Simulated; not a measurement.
CH5FS2Si can be A, `C[SiH](F)SS`, or B, `FC([SiH3])SS`.

Computed with an electronic-structure code on PBE0-D4/def2-TZVP structures; ΔE is electronic, products minus reactants. CBS: MP2 limit from def2 TZ/QZ plus the TZ coupled-cluster correction, frozen cores. DFT in def2-TZVPP. B3LYP here is the variant with VWN-RPA as its local correlation; programs differ in this. Each species was taken in one conformer, which may not be the lowest.

Task: Which isomer does CCSD(T)/CBS put lower? Give the gap. (Estimate.)

Result: Computed: A, by 349.3 kJ/mol.

Task: Give E(B) − E(A) in kJ/mol with B2PLYP, CCSD/def2-TZVPP, B3LYP, ωB97M-V, HF/def2-TZVPP, PBE-D4, CCSD(T)/def2-TZVPP. (An estimate is asked.)

Result: The calculation gave: B2PLYP 345.6, CCSD/def2-TZVPP 348.3, B3LYP 338.1, ωB97M-V 342.1, HF/def2-TZVPP 356.6, PBE-D4 323.7, CCSD(T)/def2-TZVPP 344.4. None reverses the order clearly.

Largest T1 diagnostic: 0.013.

From PBE to PBE0 (25 % exact exchange), in def2-TZVPP and without D4, E(B) − E(A) moves by +13.2 kJ/mol.

Wall times of runs on species here (10 atoms): PBE-D4/def2-TZVPP single point (2 runs), 2.4 to 2.5 s each; CCSD(T)/def2-TZVPP single point (2 runs), 2 to 2.6 min each. They ran on 4 threads of AMD EPYC 7B13 or Arm Neoverse V2. The hosts were shared, and the program was a development build.
